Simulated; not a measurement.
Calculated with an electronic-structure code (gas phase, PBE0-D4/def2-TZVP geometries, no zero-point term in ΔE). CCSD(T)/CBS is the MP2 limit (def2-TZVPP, def2-QZVPP) plus CCSD(T) − MP2 in def2-TZVPP, frozen cores. Functionals use def2-TZVPP. B3LYP here is the variant with VWN-RPA as its local correlation; programs differ in this. Each species was taken in one conformer, which may not be the lowest.

Reaction (formal exchange of groups at the Al–C bond): `NCC[CH2][AlH2]` + `[CH3][AlH][OH]` → `[CH3][Al]([OH])[AlH2]` + `CCCN`

(1) Is it downhill or uphill in electronic energy at CCSD(T)/CBS, and by how much? (Best estimate.)

(2) What do these levels give: r2SCAN-D4, ωB97M-V, B2PLYP, PBE, r2SCAN, B3LYP, SCS-MP2/def2-TZVPP, CCSD/def2-TZVPP, MP2/def2-QZVPP, HF/CBS(def2), MP2/CBS(def2), CCSD/CBS(def2)? (Best estimate.)

Largest T1 diagnostic among the species: 0.012.

## Answers

(1) The program gave: Downhill: ΔE = -13.3 kJ/mol.

(2) The program gave: r2SCAN-D4 -7.7, ωB97M-V 1.5, B2PLYP -13.3, PBE -21.4, r2SCAN -8.8, B3LYP -18.0, SCS-MP2/def2-TZVPP -9.4, CCSD/def2-TZVPP -16.8, MP2/def2-QZVPP -3.3, HF/CBS(def2) -24.5, MP2/CBS(def2) -2.9, CCSD/CBS(def2) -15.4 kJ/mol.

The D4 term adds +7.3 kJ/mol with B3LYP and +3.8 kJ/mol with PBE0; it sums over pairs of atoms, weighted by their polarisabilities, and B3LYP, whose exchange is more repulsive, gets the larger term. In def2-TZVPP, CCSD(T) changes the Hartree–Fock value by +10.3 kJ/mol (the triples alone add +2.1 kJ/mol) and MP2 changes it by +20.8 kJ/mol.

Wall times of runs on species here (8 to 15 atoms): PBE0-D4/def2-TZVPP single point (4 runs), 1.9 to 4.4 s each; B97M-V/def2-TZVPP single point (3 runs), 7 to 13 s each; PBE0-D4/def2-TZVP relaxation (4 runs), 13 s to 3.6 min each; PBE0-D4/def2-TZVP vibrational analysis (3 runs), 98 s to 2.6 min each. They ran on 2 to 4 threads of Arm Neoverse V1 or Arm Neoverse V2 (where recorded). Some hosts were shared, so the times are rough. The program was a development build.
